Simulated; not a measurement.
Reactions of CH7ClGeOSi, SMILES `CO[SiH](Cl)[GeH3]`.

Program: an electronic-structure code. Geometries: PBE0-D4/def2-TZVP. ΔE: electronic, gas phase. CCSD(T)/CBS is the MP2 limit (def2-TZVPP, def2-QZVPP) plus CCSD(T) − MP2 in def2-TZVPP, frozen cores. This one scheme is used for every species, atoms too. Functionals use def2-TZVPP. Open shells (•) are unrestricted, without spin–orbit coupling. Spin–orbit coupling would lower the free atoms: a little for C, Cl, O, Si; clearly for Ge. For Ge outer-core shells are correlated without core-valence functions, so the limit isn't a true one: a few kJ/mol of doubt a bond, and 10 to 20 or more in all where bonds break to atoms. Scalar relativity is left out up to krypton. One conformer a species, not always the lowest.

| reaction | PBE0-D4 (kcal/mol) | ωB97M-V (kcal/mol) | HF/CBS(def2) (kcal/mol) | ωB97X-V (kcal/mol) | CCSD(T)/CBS(def2) (kcal/mol) |
| --- | --- | --- | --- | --- | --- |
| `CO[SiH](Cl)[GeH3]` + `BO` → `Cl[SiH2][GeH3]` + `COBO` | -12.9 | -11.8 | -12.1 | -11.7 | -11.2 |
| `CO[SiH](Cl)[GeH3]` + `[NH2][Zn][OH]` → `C[O][Zn][NH2]` + `O[SiH](Cl)[GeH3]` | 1.0 | 1.3 | 0.7 | 1.2 | 1.8 |
| `CO[SiH](Cl)[GeH3]` + `FCCCl` → `FC[CH](Cl)[GeH3]` + `CO[SiH2]Cl` | 8.0 | 5.5 | 6.2 | 6.0 | 5.3 |
| `CO[SiH](Cl)[GeH3]` + CH₃OH → `CO[SiH](Cl)OC` + GeH₄ | -23.8 | -27.7 | -32.5 | -27.1 | -26.5 |
| `CO[SiH](Cl)[GeH3]` + `NC(O)O[SiH3]` → `CO[SiH](Cl)O[SiH3]` + `N[CH](O)[GeH3]` | -22.4 | -25.4 | -28.5 | -24.3 | -27.2 |
| `CO[SiH](Cl)[GeH3]` + H–F → `F[SiH](Cl)[GeH3]` + CH₃OH | -9.4 | -10.1 | -12.7 | -10.3 | -8.9 |
| `CO[SiH](Cl)[GeH3]` + `CC=N` → `C/C=[N]\[GeH3]` + `CO[SiH2]Cl` | 5.1 | 2.8 | -0.5 | 2.7 | 2.7 |
| `CO[SiH](Cl)[GeH3]` → C• + Cl• + Ge• + 7 H• + O• + Si• | 940.6 | 946.8 | 698.1 | 952.7 | 950.5 |
| `CO[SiH](Cl)[GeH3]` + NH₃ → `N[SiH](Cl)[GeH3]` + CH₃OH | 7.1 | 7.8 | 8.6 | 7.9 | 8.2 |
| `CO[SiH](Cl)[GeH3]` → `[Cl][GeH3]` + `CO[SiH]` | 56.1 | 50.9 | 46.7 | 54.4 | 53.8 |

Largest T1 diagnostic: 0.017, for `[NH2][Zn][OH]`.

Wall-clock times of runs on species here (2 to 13 atoms): PBE0-D4/def2-TZVPP single point (24 runs), 0.15 to 14 s each on 2 to 4 threads, plus one NVIDIA H100 GPU for 2 of the runs; PBE0-D4/def2-TZVP vibrational analysis (14 runs), 1.2 s to 2.7 min each on 2 to 4 threads. They ran on various AMD EPYC and Arm Neoverse processors (where recorded). Some hosts and some GPUs were shared with other jobs. The program was a development build.
